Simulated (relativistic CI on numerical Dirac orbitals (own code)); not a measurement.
## Ts³⁰⁺: q coefficients and field-shift factors

Calculated at this level of theory: Dirac-Coulomb-Breit CI, KLI orbitals optimised for each configuration, derivatives by finite differences, unscaled Slater integrals, QED left out (own radial code, finite nucleus).

Configurations in the expansion (outside the closed core [Xe] 4f14 5d10 6s2): 5f⁷. The list is cut by size and lacks configurations that can hold low levels.

With x = (α/α₀)² − 1 an excitation energy changes as ω = ω₀ + qx; K = 2q/ω₀ is the relative enhancement. Terms are leading LS components, so labels can repeat. The field-shift factor is F = δν/δ⟨r²⟩ for the transition from the lowest level.

Lowest level 5f⁷ ⁴D°7/2.

| Level | ω₀ (cm⁻¹) | q (cm⁻¹) | K | F (GHz/fm²) |
| --- | --- | --- | --- | --- |
| 5f⁷ ⁸S°7/2 | 54924.8 | 63620 | 2.32 | 79.5 |
| 5f⁷ ⁴D°5/2 | 82417.5 | 61070 | 1.48 | 82.8 |
| 5f⁷ ⁴H°9/2 | 83524.6 | 58330 | 1.4 | 80.2 |
| 5f⁷ ⁴K°17/2 | 93136.4 | 58300 | 1.25 | 82.9 |
| 5f⁷ ⁴D°7/2 | 97787.8 | 69190 | 1.42 | 94.9 |
| 5f⁷ ²H°11/2 | 100284.5 | 61370 | 1.22 | 87.3 |
| 5f⁷ ⁶P°3/2 | 103641.7 | 71520 | 1.38 | 98.4 |
| 5f⁷ ²I°13/2 | 104392.8 | 60430 | 1.16 | 87.3 |
| 5f⁷ ²G°9/2 | 108983.8 | 61300 | 1.12 | 89 |
| 5f⁷ ⁴K°15/2 | 114310.1 | 65420 | 1.14 | 94.9 |
| 5f⁷ ⁴H°11/2 | 123082.8 | 63390 | 1.03 | 94.4 |
| 5f⁷ ⁴D°5/2 | 123247.8 | 68850 | 1.12 | 100 |
| 5f⁷ ⁸S°7/2 | 129690.4 | 103200 | 1.59 | 138 |

At this charge energies of transitions that change n are usually good to better than 1 %, and those within a shell (Δn = 0) to a few per cent. Terms inside the open d or f shell come out 10 to 20 % too wide with unscaled integrals.
